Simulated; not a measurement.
Someone proposes this structure and relaxes it. C2H8AlN (intended: SMILES C[N](C)[AlH2]), H8 moved onto C1.

```xyz
12

C     -0.5928     1.1311     0.0001
N     -0.3168    -0.2295     0.4748
C     -0.9637    -1.2107    -0.4036
Al     1.5928    -0.5412     0.5288
H     -1.6877     1.3216     0.0023
H     -0.1303     1.8748     0.6844
H     -0.2008     1.2894    -1.0298
H     -1.0501     0.9176     0.9999
H     -0.7820    -2.2397    -0.0248
H     -0.5846    -1.1337    -1.4475
H      2.1519    -1.8908    -0.1165
H      2.5640     0.7111     0.3320
```
Charge 0, spin multiplicity 1.

**Question.** Describe the outcome of relaxing it with PBE0/def2-TZVP, restricted as run.

**Answer.** After 22 energy evaluations the energy has fallen by 155.7 kcal/mol and it rearranges. Against the start: No longer counted as bonds: C1–H8 (1.12 → 2.05 Å). Newly counted as bonds: N2–H8 (1.46 → 1.01 Å), C3–Al4 (2.80 → 1.95 Å). The end point (C1): minimum.

Final geometry:
```xyz
12

C     -0.6923     1.3221     0.0640
N     -0.2433     0.0033     0.4829
C     -0.3222    -1.0941    -0.5619
Al     1.5154    -0.8383     0.0514
H     -1.7561     1.3236    -0.1980
H     -0.5123     2.0476     0.8595
H     -0.1185     1.6303    -0.8111
H     -0.7007    -0.2772     1.3399
H     -0.9716    -1.9028    -0.2341
H     -0.6765    -0.6823    -1.5048
H      2.0498    -1.7212     1.2609
H      2.4281     0.1890    -0.7487
```

Another start of this set ends 14.8 kcal/mol lower at this level (the intended structure, SMILES C[N](C)[AlH2]; C2v). Bonds are judged by distance (1.2 times the sum of covalent radii, 1.32 for bridging hydrogen, 1.5 where pieces are held stiffly; atoms across a flat four-ring of two O, N, S or halogen bridges, and doubly bridged s-block atoms, are not joined).
